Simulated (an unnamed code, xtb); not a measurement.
**C6H5BrO: 8 structures ranked**

8 gas-phase structures of C6H5BrO, from a drawn sample of its isomers (lower ones may exist). Each was relaxed with GFN2-xTB; where two conformers were screened, the lower at r2SCAN-D4/def2-SVP is listed:

A. `Oc1cccc(Br)c1`, a singlet
B. `BrC=C1C=COC=C1`, a singlet
C. `C=Cc1occc1Br`, a singlet
D. `C=C(Br)c1ccoc1`, a singlet
E. `C=C1C=C(Br)C(=C)O1`, a singlet
F. `O=C1C=C(Br)C=CC1`, a singlet
G. `C=Cc1ccoc1Br`, a singlet
H. `Oc1ccc(Br)cc1`, a singlet

Q: Estimate their order in r2SCAN-D4/def2-SVP energy at these geometries, lowest first.

A: Calculated order at r2SCAN-D4/def2-SVP: A (0.0), H (0.4), F (19.0), C (29.8), D (31.3), B (33.0), G (33.8), E (36.0) kcal/mol. Less than 1 kcal/mol parts A and H; B and G, so the order within those pairs means little.

Energies above the lowest of each column, in kcal/mol; the last columns are at PBE0-D3(BJ)/def2-SVP geometries and were run for some of them only (a dash: not run or not comparable):

| structure | GFN2-xTB | HF/STO-3G | r2SCAN-D4/def2-SVP | PBE0-D3(BJ)/def2-SVP | CCSD(T)/def2-SVP + ΔMP2/def2-TZVPP |
| --- | --- | --- | --- | --- | --- |
| A | 0.0 | 0.0 | 0.0 | 0.0 | 0.0 |
| H | 0.0 | 0.1 | 0.4 | 0.3 | 0.3 |
| F | 20.4 | 22.9 | 19.0 | 19.6 | – |
| C | 18.4 | 21.4 | 29.8 | – | – |
| D | 18.2 | 25.0 | 31.3 | – | – |
| B | 22.8 | 30.3 | 33.0 | – | – |
| G | 20.5 | 22.8 | 33.8 | – | – |
| E | 27.5 | 34.6 | 36.0 | – | – |

Every level run on A puts it lowest or level with the lowest. Some further structures that were screened fall inside this span and aren't listed. Flexible structures stand in one conformer each, not always the lowest. Frequencies (GFN2-xTB) were run for A, H alone. ΔMP2 is the change of the MP2 energy from the smaller to the larger basis.

Over these structures GFN2-xTB departs from r2SCAN-D4/def2-SVP by 5.5 kcal/mol on average once a common shift is removed. The r2SCAN-D4/def2-SVP energy: about 2.3 s on a shared host. (unnamed code, xtb 6.7.1.)

Hardware used for the timed runs behind this: 4 threads of Arm Neoverse V1. The machines were shared with other jobs. The unnamed code was a development build.
